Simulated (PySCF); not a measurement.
These are PBE-D3(BJ)/def2-TZVP // PBE-D3(BJ)/def2-SVP (PySCF 2.14.0) values and carry that method's errors. All species are isolated molecules in the gas phase. One relaxed conformer stands for a flexible species; it need not be the lowest. Excitations are Tamm–Dancoff values on a coarser integration grid. The basis has no diffuse functions, so Rydberg states are missing or too high.

Reference species (SMILES): `c1([SiH3])ccc2cccnc2c1B` (neutral, multiplicity 1).

```
Item                      Result
----------------------  --------
LUMO                    -3.39 eV
S1 oscillator strength     0.000
S1 excitation (TDA)      2.57 eV
```

After one change: the LUMO falls by 0.07 eV; the S1 oscillator strength is nearly the same; the S1 excitation (TDA) rises by 0.25 eV.

Question: Which change was made? The new species is one of these.
A) `Bc1ccc([SiH3])c2ncccc12`
B) `Bc1cc([SiH3])c2ccccc2n1`
C) `Bc1cc([SiH3])nc2ccccc12`
D) `Bc1ccc([SiH3])c2cccnc12`

Answer: A, `Bc1ccc([SiH3])c2ncccc12`
